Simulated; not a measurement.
Results of a calculation; reference values are marked as such.
I V, 49 electrons, occupied as [Kr] 4d10 5s2 5p1.

Code: a radial shooting solver on a logarithmic mesh with Libxc functionals. Model: scalar-relativistic Kohn-Sham, MS2 meta-GGA, spin-polarised, spherical densities, finite nucleus; open shells are filled with parallel spins first (spin-orbit coupling, left out, can overturn this in heavy ions); meta-GGA in the generalised Kohn-Sham scheme; Fermi nuclear charge, rms radius 4.75 fm.

Energy parts (eV):
part                       energy
total                 -193537.789
kinetic                203153.033
electron-nucleus      -466076.665
Hartree                 74266.273
exchange-correlation    -4880.429

Orbitals (lengths in bohr, moments of r in powers of bohr; r(90%) holds 90 % of the orbital's charge):
orbital,occ.,eigenvalue (eV),<r^2>,r(90%),<r>
1s up,1,-33062.89,0.001004,0.0489,0.02721
1s down,1,-33062.84,0.001004,0.0489,0.02721
2s up,1,-5154.041,0.01616,0.181,0.1171
2s down,1,-5154.032,0.01616,0.181,0.1171
2p up,3,-4625.529,0.01282,0.167,0.1025
2p down,3,-4625.493,0.01282,0.167,0.1025
3s up,1,-1081.729,0.1121,0.460,0.3133
3s down,1,-1081.698,0.1121,0.460,0.3133
3p up,3,-909.3014,0.1127,0.467,0.3117
3p down,3,-909.2567,0.1127,0.467,0.3117
3d up,5,-652.8916,0.09860,0.453,0.2887
3d down,5,-652.8413,0.09859,0.453,0.2887
4s up,1,-228.8860,0.6165,1.06,0.7394
4s down,1,-228.8444,0.6168,1.06,0.7396
4p up,3,-174.6575,0.7102,1.15,0.7902
4p down,3,-174.6112,0.7097,1.15,0.7901
4d up,5,-95.5367,0.9716,1.39,0.9127
4d down,5,-95.3673,0.9652,1.38,0.9102
5s up,1,-57.8876,3.601,2.56,1.797
5s down,1,-56.5971,3.587,2.55,1.793
5p up,1,-45.1541,4.627,2.91,2.035
5p down,0,-43.8235,4.646,2.92,2.038
5d up,0,-28.1125,7.881,3.83,2.647
5d down,0,-26.9795,8.048,3.88,2.674
6s up,0,-24.3943,14.58,5.06,3.623
4f up,0,-23.4019,4.847,3.31,1.967
4f down,0,-22.5049,4.774,3.30,1.945

The highest occupied level is 5p up at -45.154 eV. Summed over all electrons, <r^2> = 28.99 bohr^2, which gives a Langevin (diamagnetic) susceptibility term of -23 x 10^-6 cm^3/mol. The density falls to 0.001 e/bohr^3 at r = 3.39 bohr. Spin moment in Bohr magnetons: 1. For comparison, the ionisation energy in NIST's Atomic Spectra Database is 51.52 eV (measured). In exact Kohn-Sham theory the highest level is minus the ionisation energy, but local and semilocal functionals leave it too shallow, through self-interaction and a potential that decays too fast; potentials with the right tail come closer. The electron density at the nucleus is 2.57e+05 e/bohr^3 (large components only).

Timing: the calculation behind this took 0.25 s on one thread (processor not recorded).
